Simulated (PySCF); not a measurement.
Isomers of C2H5ClO2Si. Theory: PBE0-D3(BJ)/def2-SVP geometry optimisation, gas phase in PySCF. One conformer each; no zero-point energy, no entropy. No frequencies were run at this level. Point groups hold within 0.08 Å.

Question: Order them by energy at this level, lowest first, and give relative energies in kcal/mol.
A. `[CH3:1][Si@@H:2]([Cl:3])[O:4][CH:5]=[O:6]` with C1–Si2–O4–C5 68°, Si2–O4–C5–O6 -2°
B. `[OH:1][Si@@H:2]1[O:3][CH2:4][C@@H:5]1[Cl:6]` with H–O1–Si2–O3 66°
C. `[OH:1][Si@@H:2]1[O:3][CH2:4][C@H:5]1[Cl:6]` with H–O1–Si2–O3 42°
D. `[OH:1][SiH2:2][O:3]/[CH:4]=[CH:5]/[Cl:6]` with H–O1–Si2–O3 -66°, O1–Si2–O3–C4 92°, Si2–O3–C4–C5 -164°

Answer: A (0.0), B (35.6), C (36.9), D (46.4).

As drawn, the lowest has a C=O bond, a C(=O)–O unit and an Si–C bond, which the highest lacks; the highest has an O–H bond and a C=C bond outside aromatic rings, which the lowest lacks. Neighbours under 2.5 kcal/mol apart (O[Si@@H]1OC[C@@H]1Cl and O[Si@@H]1OC[C@H]1Cl) can change places with a better method, another conformer or zero-point energy. O[Si@@H]1OC[C@@H]1Cl and O[Si@@H]1OC[C@H]1Cl are stereoisomers, 1.3 kcal/mol apart in the conformers taken.

| SMILES | E (Eh) | E rel (kcal/mol) | dipole (D) | point group | A, B, C (MHz) |
| --- | --- | --- | --- | --- | --- |
| C[Si@@H](Cl)OC=O | -978.54911 | 0.0 | 0.86 | C1 | 4571, 1410, 1165 |
| O[Si@@H]1OC[C@@H]1Cl | -978.49240 | 35.6 | 1.65 | C1 | 3352, 2099, 1481 |
| O[Si@@H]1OC[C@H]1Cl | -978.49033 | 36.9 | 2.27 | C1 | 4222, 1560, 1263 |
| O[SiH2]O/C=C/Cl | -978.47517 | 46.4 | 1.77 | C1 | 9344, 729.3, 709.6 |

Time and hardware: 4 timed runs behind this (PBE0-D3(BJ)/def2-SVP geometry optimisation; inputs of 11 atoms) took 20 s to 2.2 min of wall time each, on one thread of Intel Xeon 6975P-C or Intel Xeon Platinum 8488C. The hosts were shared with other jobs, which can slow a run.
